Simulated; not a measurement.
Neutral moscovium, 115 electrons, occupied as [Rn] 5f14 6d10 7s2 7p3 (a chosen configuration; the ground configuration is not known). Method: scalar-relativistic Kohn-Sham, PBEsol, spin-polarised, spherical densities, finite nucleus; open shells are filled with parallel spins first (spin-orbit coupling, left out, can overturn this in heavy ions); Fermi nuclear charge, rms radius 6.1 fm (estimated from 0.836 A^(1/3) + 0.57 fm); computed with a radial shooting solver on a logarithmic mesh with Libxc functionals.

Unscreened Slater integrals over Kohn-Sham orbitals (hartree). They are taken over the spin-up orbitals.

integral      value
F0(7p,7p)   0.28070
F2(7p,7p)   0.15108
F0(7p,7s)   0.32927
G1(7p,7s)   0.15376
F0(7p,6d)   0.34730
F2(7p,6d)   0.11276
G1(7p,6d)  0.048835
G3(7p,6d)  0.038803
F0(7p,6p)   0.35758
F2(7p,6p)  0.078910
G0(7p,6p)  0.011193
G2(7p,6p)  0.015621
F0(7s,7s)   0.43511
F0(7s,6d)   0.49298
G2(7s,6d)   0.16539
F0(7s,6p)   0.52605
G1(7s,6p)  0.063679
F0(6d,6d)   0.61077
F2(6d,6d)   0.32627
F4(6d,6d)   0.22002
F0(6d,6p)   0.69313
F2(6d,6p)   0.34627
G1(6d,6p)   0.39267
G3(6d,6p)   0.24870
F0(6p,6p)   0.83423
F2(6p,6p)   0.45766

Derived for the open shells (J is the average intra-shell exchange parameter used in DFT+U). 7p: J = F2/5 = 0.03022 hartree.

Run time: the calculation behind this took 0.77 s of wall time on one thread (processor not recorded).
